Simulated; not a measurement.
Reactions of CH₆SSeSi (`SC[SiH2][SeH]`).

Program: an electronic-structure code. Geometries: PBE0-D4/def2-TZVP. ΔE: electronic, gas phase. CCSD(T)/CBS is the MP2 limit (def2-TZVPP, def2-QZVPP) plus CCSD(T) − MP2 in def2-TZVPP, frozen cores. This one scheme is used for every species. DFT in def2-TZVPP. Elements past krypton have def2 core potentials. For Sb, Se, Te outer-core shells are correlated without core-valence functions, which leaves a few kJ/mol of doubt a bond. Scalar relativity is left out up to krypton. Each species was taken in one conformer, which may not be the lowest. Close contacts that the SMILES don't draw, and that count in the energies: S···Al 2.56 Å in `[CH3][AlH][O]CS`; Se···B 2.28 Å in `C#CB[SiH2][SeH]`.

```csv
reaction,CCSD(T)/CBS(def2) (eV)
`SC[SiH2][SeH]` + `[CH3][AlH][OH]` → `[CH3][AlH][O]CS` + `[SiH3][SeH]`,0.70
`SC[SiH2][SeH]` + H₂Se → `[SeH][SeH]` + `[SiH3]CS`,0.67
`SC[SiH2][SeH]` + H₂Te → `[SeH][SiH2][TeH]` + CH₃SH,?
`SC[SiH2][SeH]` + `C#C[BH][ZnH]` → `C#CB[SiH2][SeH]` + `S[CH2][ZnH]`,?
`SC[SiH2][SeH]` + `[SiH3]SS` → `SC[SiH2]SS` + `[SiH3][SeH]`,?
`SC[SiH2][SeH]` + `N[SiH2][SiH2][SiH3]` → `N[SiH2][SiH2][SeH]` + `[SiH3][SiH2]CS`,0.02
`SC[SiH2][SeH]` + `CC(=N)S` → `SC[SiH2]S` + `CC(=N)[SeH]`,-0.01
`SC[SiH2][SeH]` + `Cl[BH][SbH2]` → `SC[SiH2][SbH2]` + `ClB[SeH]`,-0.49
`SC[SiH2][SeH]` + `C#C[TeH]` → `[SeH][SiH2][TeH]` + `C#CCS`,-0.63
```

Q: Fill in the missing values. (An estimate is asked.)

A: The calculation gave: `SC[SiH2][SeH]` + H₂Te → `[SeH][SiH2][TeH]` + CH₃SH: -0.70 eV; `SC[SiH2][SeH]` + `C#C[BH][ZnH]` → `C#CB[SiH2][SeH]` + `S[CH2][ZnH]`: +0.05 eV; `SC[SiH2][SeH]` + `[SiH3]SS` → `SC[SiH2]SS` + `[SiH3][SeH]`: +0.01 eV.

Largest T1 diagnostic: 0.016, for `C#C[BH][ZnH]`.

Wall-clock times of runs on species here (3 to 13 atoms): PBE0-D4/def2-TZVPP single point (26 runs), 0.25 to 7.5 s each; MP2/def2-QZVPP single point (21 runs), 7.5 to 45 s each; PBE0-D4/def2-TZVP relaxation (26 runs), 1.4 s to 3.6 min each; PBE0-D4/def2-TZVP vibrational analysis (21 runs), 1.5 s to 3.3 min each. They ran on 2 to 4 threads of various AMD EPYC, Arm Neoverse and Intel Xeon processors (where recorded). Some hosts were shared, so the times are rough. The program was a development build.
